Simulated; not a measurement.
Species: Cm. Configuration: [Rn] 5f8 7s2 (not the ground configuration). All-electron calculation, non-relativistic Kohn-Sham, PBEsol, spin-polarised, spherical densities, point nucleus; open shells are filled with parallel spins first (spin-orbit coupling, left out, can overturn this in heavy ions); relativity is left out, which matters for an element this heavy. Program: a radial shooting solver on a logarithmic mesh with Libxc functionals.

Radial electron density D(r) = 4 pi r^2 rho(r):

```
   r/bohr * D(r) (the largest magnitude, 180, reaches the edge; | marks zero)
 0.001012 | *
 0.001187 |  *
 0.001404 |   *
 0.001648 |    *
 0.001934 |     *
 0.002288 |       *
 0.002685 |          *
 0.003176 |             *
 0.003727 |                *
 0.004409 |                    *
 0.005173 |                       *
 0.006071 |                           *
 0.007182 |                               *
 0.008428 |                                  *
  0.00997 |                                     *
   0.0117 |                                     *
  0.01384 |                                     *
  0.01624 |                                    *
  0.01906 |                                   *
  0.02255 |                                   *
  0.02646 |                                      *
   0.0313 |                                           *
  0.03673 |                                                 *
  0.04345 |                                                     *
  0.05099 |                                                      *
  0.05983 |                                                   *
  0.07078 |                                                *
  0.08306 |                                               *
  0.09825 |                                                  *
   0.1153 |                                                     *
   0.1364 |                                                   *
   0.1601 |                                            *
   0.1878 |                                     *
   0.2222 |                                    *
   0.2607 |                                       *
   0.3084 |                                       *
    0.362 |                               *
   0.4282 |                   *
   0.5025 |             *
   0.5897 |            *
   0.6975 |             *
   0.8186 |           *
   0.9683 |       *
    1.136 |     *
    1.344 |   *
    1.577 |  *
    1.851 | *
     2.19 |*
     2.57 |*
     3.04 *
    3.567 *
     4.22 *
    4.952 *
    5.811 *
    6.874 *
    8.067 *
    9.543 *
     11.2 *
    13.25 *
```

D(r) has 5 maxima, at r = 0.0119, 0.0486, 0.121, 0.282, 0.654 bohr, and minima at 0.0200, 0.0798, 0.210, 0.562 bohr, inside which lie 1.90, 11.42, 31.15, 62.35 electrons.

Run time: the run behind this took 0.25 s of wall time on one thread (processor not recorded).
